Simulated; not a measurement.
All-electron atom: Cu XX in [Ne]. Calculated with a radial shooting solver on a logarithmic mesh with Libxc functionals: non-relativistic Kohn-Sham, XLYP, spin-polarised, spherical densities, point nucleus.

Normalised radial functions P(r) = r R(r), r in bohr:

| r | 2s | 2p |
|---|---|---|
| 0.004705 | 0.3921 | 0.0150 |
| 0.005839 | 0.4704 | 0.0228 |
| 0.007306 | 0.5628 | 0.0349 |
| 0.00914 | 0.6655 | 0.0532 |
| 0.01143 | 0.7750 | 0.0806 |
| 0.01419 | 0.8809 | 0.1193 |
| 0.01775 | 0.9804 | 0.1775 |
| 0.02221 | 1.0532 | 0.2608 |
| 0.02757 | 1.0770 | 0.3725 |
| 0.03449 | 1.0261 | 0.5291 |
| 0.04315 | 0.8674 | 0.7343 |
| 0.05398 | 0.5736 | 0.9902 |
| 0.067 | 0.1508 | 1.2778 |
| 0.08382 | -0.4154 | 1.5960 |
| 0.1049 | -1.0510 | 1.8918 |
| 0.1301 | -1.6278 | 2.0983 |
| 0.1628 | -2.0537 | 2.1645 |
| 0.2037 | -2.1827 | 2.0309 |
| 0.2548 | -1.9696 | 1.6971 |
| 0.3163 | -1.5101 | 1.2475 |
| 0.3957 | -0.9403 | 0.7631 |
| 0.495 | -0.4608 | 0.3757 |
| 0.6144 | -0.1763 | 0.1473 |
| 0.7686 | -0.0462 | 0.0404 |
| 0.9616 | -0.0078 | 0.0073 |
| 1.203 | -0.0007 | 0.0008 |
| 1.493 | 0.0000 | 0.0000 |
| 1.868 | 0.0000 | 0.0000 |

2s: eigenvalue -1757.1 eV, 1 radial node at r = 0.0714 bohr, <r> = 0.234 bohr, 90 % of the charge inside 0.361 bohr. 2p: eigenvalue -1636.8 eV, 0 radial nodes, <r> = 0.203 bohr, 90 % of the charge inside 0.330 bohr.

Run time: the run behind this took 0.13 s of wall time on one thread (processor not recorded).
